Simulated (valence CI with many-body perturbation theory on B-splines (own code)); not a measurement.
Rn⁶²⁺: one-electron terms

Level of theory: valence CI with perturbative core correlation (CI+MBPT): six valence electrons over a frozen Dirac-Fock core [Ar], a basis of 7 s, 7 p, 8 d, 6 f, 4 g, 1 h functions for each j, with the one-electron correlation potential Σ1 (screened to all orders), the two-electron term Σ2, the three-electron term Σ3, Breit, model QED; selected single and double excitations, second order for the rest, scaled by the run's own slope (own B-spline code, finite nucleus).

No measured spectrum was set against this ion. As an estimate, large intervals hold to a few tenths of a per cent, small ones and those within an open d or f shell to about a per cent. Core correlation moves these levels by up to 20000 cm⁻¹, and in measured spectra 5 to 20 % of such shifts remained as error; rates that hang on mixing are uncertain with them. Among the levels kept, up to 1100 cm⁻¹ of a level comes from second order outside the variational space, and about a tenth of that is noise between levels of different J, which matters for small intervals. The list stops below the first excitations out of the core. Only levels of the ground parity were solved; by the run's estimate the other parity begins above the list, which can be wrong where configurations are misplaced.

These are the spectroscopic orbitals of the CI (the correlating ones are not listed), shaped by the core and the other valence electrons. h is the expectation value of the core's Dirac-Fock operator, without the valence repulsion; Σ1 is computed up to l = 3 at one energy for each symmetry, that of its lowest orbital but kept below the first core excitation, so for empty shells it is not the orbital's own correlation shift; Breit and QED include the response of the core, and the two lowest orbitals of each symmetry also the frequency dependence of Breit exchange, which makes a step in that column.

| Orbital | h (hartree) | Σ1 (cm⁻¹) | Breit (cm⁻¹) | QED (cm⁻¹) | ⟨r⟩ (bohr) |
| --- | --- | --- | --- | --- | --- |
| 4s1/2 | -174.7 | -8618 | 27634 | 21826 | 0.3049 |
| 5s1/2 | -107.42 | -3320 | 13373 | 10837 | 0.4963 |
| 6s1/2 | -72.674 | -1668 | 7302 | 6065 | 0.7366 |
| 4p1/2 | -170.64 | -11116 | 43866 | 2127 | 0.2986 |
| 5p1/2 | -105.39 | -4060 | 21693 | 1086 | 0.4926 |
| 6p1/2 | -71.529 | -2007 | 11919 | 616 | 0.7356 |
| 4p3/2 | -160.43 | -9755 | 23231 | 3524 | 0.3194 |
| 5p3/2 | -100.4 | -3809 | 11765 | 1813 | 0.5183 |
| 6p3/2 | -68.72 | -1929 | 7426 | 1036 | 0.7665 |
| 3d3/2 | -286.47 | -22242 | 55843 | -3393 | 0.1389 |
| 4d3/2 | -155.16 | -11334 | 21088 | -913 | 0.2988 |
| 5d3/2 | -97.816 | -4423 | 10314 | -402 | 0.5042 |
| 3d5/2 | -280.62 | -18982 | 30173 | -395 | 0.1433 |
| 4d5/2 | -152.89 | -10479 | 11446 | 151 | 0.3042 |
| 5d5/2 | -96.677 | -4017 | 5584 | 118 | 0.5108 |
| 4f5/2 | -148.15 | -27998 | 3748 | -800 | 0.2691 |
| 5f5/2 | -94.473 | -11011 | 1663 | -379 | 0.4798 |
| 4f7/2 | -147.28 | -20450 | 647 | -314 | 0.2717 |
| 5f7/2 | -94.012 | -8056 | 403 | -132 | 0.4828 |
| 5g7/2 | -92.67 |  | 333 | -119 | 0.4304 |
| 5g9/2 | -92.443 |  | -17.5 | 3.5 | 0.4320 |

Among the shells of the start configuration 3d6, Σ1 is largest in size for 3d3/2, where it is 0.035 % of h.

Lowest root of each symmetry, sizes in configuration state functions:

```tsv
J	Parity	Roots	Reference	Variational	Second order	Change by selected CI (cm⁻¹)	Change by second order (cm⁻¹)
0	even	4	26	15265	129665	-40123	-5
1	even	4	60	31662	320308	-33242	-51
2	even	7	86	31277	211462	-35165	-464
3	even	6	88	30410	439194	-31385	-737
4	even	7	77	32032	472890	-32766	-934
5	even	2	52	28591	39659	-32653	-600
6	even	2	31	29039	25797	-32338	-239
```

The calculation behind this took 4.5 min of wall time on one thread of Intel Xeon at 2.3 GHz. The host was shared with other jobs, which can slow a run.
